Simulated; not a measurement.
Start from `N[C](=S)[ZnH]` and change one atom or group to get `NC(O)=S`.

PBE0-D4/def2-TZVP geometries, multiplicity 1. Each molecule was computed in one conformer, which needn't be the lowest.

Scalar relativity is left out up to krypton.

```json
{"property": "ideal-gas entropy at 298 K and 1 bar (rigid rotor, harmonic PBE0-D4/def2-TZVP) / J/(mol·K)", "`N[C](=S)[ZnH]`": "320"}
{"property": "LUMO energy (B3LYP/def2-TZVPP) / eV", "`N[C](=S)[ZnH]`": "-1.55"}
{"property": "HOMO–LUMO gap (PBE/def2-TZVPP) / eV", "`N[C](=S)[ZnH]`": "2.86"}
{"property": "HOMO energy (B3LYP/def2-TZVPP) / eV", "`N[C](=S)[ZnH]`": "-5.97"}
{"property": "HOMO–LUMO gap (B3LYP/def2-TZVPP) / eV", "`N[C](=S)[ZnH]`": "4.41"}
{"property": "size of the dipole moment (B3LYP/def2-TZVPP) / D", "`N[C](=S)[ZnH]`": "3.99"}
```

(1) Give the same properties after the change, and the shifts. (Estimate.)

Results:

(1) The program gave:
| property | `NC(O)=S` | shift |
| --- | --- | --- |
| ideal-gas entropy at 298 K and 1 bar (rigid rotor, harmonic PBE0-D4/def2-TZVP) / J/(mol·K) | 288 | -32 |
| LUMO energy (B3LYP/def2-TZVPP) / eV | -0.54 | 1.01 |
| HOMO–LUMO gap (PBE/def2-TZVPP) / eV | 4.04 | 1.18 |
| HOMO energy (B3LYP/def2-TZVPP) / eV | -6.27 | -0.30 |
| HOMO–LUMO gap (B3LYP/def2-TZVPP) / eV | 5.73 | 1.32 |
| size of the dipole moment (B3LYP/def2-TZVPP) / D | 3.26 | -0.73 |

With PBE0 the HOMO falls by 0.34 eV and the LUMO rises by 1.03 eV, so the gap widens by about 1.37 eV. PBE moves the HOMO by -0.19 eV and ωB97M-V by -0.44 eV. Dipoles are sizes alone; their direction can turn.

B3LYP here is the variant with VWN-RPA as its local correlation; programs differ in this.

Positive LUMOs are unbound, so they and the gaps depend on the basis.

Wall times of runs on species here (7 atoms): PBE0-D4/def2-TZVPP single point (2 runs), 1.3 to 2.6 s each; B97M-V/def2-TZVPP single point (2 runs), 2.8 to 7.5 s each; wB97M-V/def2-TZVPP single point (2 runs), 4.3 to 9 s each; PBE0-D4/def2-TZVP relaxation (2 runs), 12 to 23 s each; PBE0-D4/def2-TZVP vibrational analysis (2 runs), 43 to 78 s each. They ran on 2 to 4 threads of Arm Neoverse V1 or Intel Xeon 6975P-C. The hosts were shared, and the program was a development build.
